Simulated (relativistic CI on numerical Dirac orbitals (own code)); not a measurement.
## Sensitivity of the levels of U¹⁹⁺ to α

Computed by Dirac-Coulomb-Breit CI, orbitals from a KLI potential per configuration, derivatives by finite differences, unscaled Slater integrals, QED left out (own radial code, finite nucleus).

CI space (outside the closed core [Kr] 4d10 4f14): 5s2.5p6.5d5, 5s2.5p6.5d4.5f, 5s2.5p6.5d4.6s, 5s2.5p4.5d7, 5s.5p6.5d6, 5s2.5p6.5d3.6s2, 5p6.5d7, 5p6.5d5.6s2. Levels of other configurations are missing.

With x = (α/α₀)² − 1 an excitation energy changes as ω = ω₀ + qx; K = 2q/ω₀ is the relative enhancement. Terms are leading LS components, so labels can repeat.

Lowest level 5s2.5p6.5d5 4P_5/2.

| Level | ω₀ (cm⁻¹) | q (cm⁻¹) | K |
| --- | --- | --- | --- |
| 5s2.5p6.5d5 6S_5/2 | 56998.1 | 71140 | 2.5 |
| 5s2.5p6.5d5 4G_7/2 | 80744.9 | 70360 | 1.74 |
| 5s2.5p6.5d5 4D_3/2 | 81116.8 | 71470 | 1.76 |
| 5s2.5p6.5d5 2H_11/2 | 87059.5 | 70700 | 1.62 |
| 5s2.5p6.5d5 4G_9/2 | 93463.7 | 73450 | 1.57 |
| 5s2.5p6.5d5 4D_5/2 | 96512.0 | 77530 | 1.61 |
| 5s2.5p6.5d5 4P_1/2 | 98979.5 | 81370 | 1.64 |
| 5s2.5p6.5d5 2F_7/2 | 106875.1 | 72800 | 1.36 |
| 5s2.5p6.5d5 2D_3/2 | 128896.1 | 85590 | 1.33 |
| 5s2.5p6.5d5 2D_5/2 | 135524.1 | 140200 | 2.07 |
| 5s2.5p6.5d5 4D_7/2 | 150510.8 | 147100 | 1.95 |
| 5s2.5p6.5d5 2I_11/2 | 155793.7 | 145900 | 1.87 |
| 5s2.5p6.5d5 4G_9/2 | 157710.2 | 145300 | 1.84 |
| 5s2.5p6.5d5 4D_1/2 | 159647.4 | 150100 | 1.88 |
| 5s2.5p6.5d5 4P_3/2 | 162532.4 | 149900 | 1.84 |
| 5s2.5p6.5d5 2F_5/2 | 167179.2 | 147300 | 1.76 |
| 5s2.5p6.5d5 2I_13/2 | 168003.8 | 146600 | 1.75 |
| 5s2.5p6.5d5 2H_9/2 | 178754.3 | 148200 | 1.66 |
| 5s2.5p6.5d5 4F_5/2 | 183038.3 | 148100 | 1.62 |
| 5s2.5p6.5d5 2G_7/2 | 183108.4 | 147600 | 1.61 |
| 5s2.5p6.5d5 2D_3/2 | 187338.1 | 143700 | 1.53 |
| 5s2.5p6.5d5 4P_1/2 | 194543.5 | 147700 | 1.52 |
| 5s2.5p6.5d5 2G_7/2 | 196610.7 | 149700 | 1.52 |

At this charge energies of transitions that change n are usually good to better than 1 %, and those within a shell (Δn = 0) to a few per cent. Terms inside the open d or f shell come out too wide with unscaled integrals, by 10 to 20 % near the neutral atom and by less at high charge.
